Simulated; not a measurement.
Ideal-gas functions of `C#C[SiH2]F` at 400 K and 1 bar, from a frequency run at PBE0-D4/def2-TZVP.

Molar mass 74.13 g/mol, point group Cs (symmetry number 1), electronic degeneracy 1, moments of inertia 26.902, 149.848, 170.714 u Å². Harmonic wavenumbers (cm⁻¹, unscaled): 149, 221, 362, 644, 666, 730, 736, 753, 875, 927, 961, 2168, 2264, 2266, 3464.

Use S(trans) = R[1.5 ln M + 2.5 ln T − 1.1517]; rotational temperatures θ = 24.2544 K / I; S(rot) = R[ln(√π/σ · √(T³/θAθBθC)) + 1.5]; for each mode x = 1.438777 ν̃/T, S = R[x/(eˣ − 1) − ln(1 − e⁻ˣ)] and H = RT x/(eˣ − 1); 1 cm⁻¹ = 0.0119627 kJ/mol; R = 8.31446 J/(mol·K).

By hand: the entropy, in J/(mol·K).

Translation 168.7. Rotation: θ = 0.9016, 0.1619, 0.1421 K, giving 108.1. Vibration, mode by mode: 13.60, 10.44, 6.68, 2.97, 2.79, 2.33, 2.29, 2.18, 1.54, 1.33, 1.20, 0.03, 0.02, 0.02, 0.00, in all 47.4. Electronic 0.0. Sum 324.2 J/(mol·K).

By hand: H − E and G − E in kJ/mol, counted from the electronic energy.

Zero-point energy ½ × 17186 × 0.0119627 = 102.8; thermal vibration 11.2; translation, rotation and pV give 4 RT = 13.3. H − E = 127.3 kJ/mol, and G − E = 127.3 − 400 × 324.2/1000 = -2.4 kJ/mol.

Vibration gives 15 % of the entropy, 13.6 J/(mol·K) of it from the mode under 150 cm⁻¹: soft modes count most, and the harmonic formula is weakest for them.

Wall-clock times of runs on this molecule (7 atoms): PBE0-D4/def2-TZVP relaxation, 26 s; PBE0-D4/def2-TZVP vibrational analysis, 4.4 min. They ran on 2 threads (processor not recorded). The program was a development build.
